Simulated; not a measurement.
Results of a calculation; reference values are marked as such.
All-electron atom: Tl3+ in [Kr] 4d10 4f14 5s1.5 5p6 5d10 5f0.5 (fractional occupations, a model configuration).

Level of theory: non-relativistic Kohn-Sham, PBE, spin-polarised, spherical densities, point nucleus; open shells are filled with parallel spins first (spin-orbit coupling, left out, can overturn this in heavy ions); relativity is left out, which matters for an element this heavy (a radial shooting solver on a logarithmic mesh with Libxc functionals).

Energy parts (eV):
total: -515968.30
kinetic: 515848.43
electron-nucleus: -1225717.14
Hartree: 203554.96
exchange-correlation: -9654.55

Orbitals (lengths in bohr, moments of r in powers of bohr; r(90%) holds 90 % of the orbital's charge):
orbital  occ.  eigenvalue (eV)  r(90%)       <r^4>      <r^2>      <r>
1s up       1        -77028.98  0.0332   5.484e-07  0.0004666  0.01869
1s down     1        -77028.89  0.0332   5.484e-07  0.0004666  0.01869
2s up       1        -12964.82   0.120  0.00008786   0.007243  0.07863
2s down     1        -12964.76   0.120  0.00008786   0.007243  0.07863
2p up       3        -12479.41   0.107  0.00005493   0.005339  0.06642
2p down     3        -12479.35   0.107  0.00005493   0.005339  0.06642
3s up       1        -3097.184   0.288    0.002961    0.04464   0.1980
3s down     1        -3097.125   0.288    0.002961    0.04464   0.1980
3p up       3        -2866.932   0.280    0.002609    0.04103   0.1885
3p down     3        -2866.872   0.280    0.002609    0.04103   0.1885
3d up       5        -2437.249   0.254    0.001724    0.03151   0.1644
3d down     5        -2437.191   0.254    0.001724    0.03151   0.1644
4s up       1        -700.8309   0.620     0.06433     0.2118   0.4338
4s down     1        -700.7263   0.620     0.06430     0.2118   0.4337
4p up       3        -600.3242   0.631     0.06881     0.2164   0.4369
4p down     3        -600.2142   0.631     0.06877     0.2164   0.4369
4d up       5        -415.0337   0.657     0.07974     0.2255   0.4423
4d down     5        -414.9123   0.657     0.07965     0.2254   0.4422
4f up       7        -164.9061   0.724      0.1211     0.2496   0.4569
4f down     7        -164.7567   0.723      0.1208     0.2493   0.4567
5s up       1        -136.5134    1.38       1.597      1.053   0.9700
5s down   0.5        -135.9808    1.38       1.601      1.055   0.9706
5p up       3        -103.2613    1.50       2.221      1.224    1.043
5p down     3        -102.7588    1.50       2.229      1.226    1.043
5d up       5         -49.7933    1.95       6.192      1.940    1.298
5d down     5         -49.3823    1.95       6.211      1.945    1.300
6s up       0         -32.9063    3.38       56.68      6.277    2.373
6s down     0         -32.4970    3.36       54.80      6.192    2.358
6p up       0         -25.4747    3.92       101.3      8.350    2.734
6p down     0         -24.9539    3.86       95.24      8.132    2.700
6d up       0         -15.5137    5.49       385.1      16.28    3.814
5f up     0.5         -11.5906    5.92       490.8      17.12    3.833
6f up       0          -7.0245    10.5        5204      59.48    7.131

The highest occupied level is 5f up at -11.591 eV. The configuration is held as typed, so some empty levels lie below it. Virial ratio -V/T = 2.00023.

Run time: the run behind this needed 0.26 s on one thread (processor not recorded).
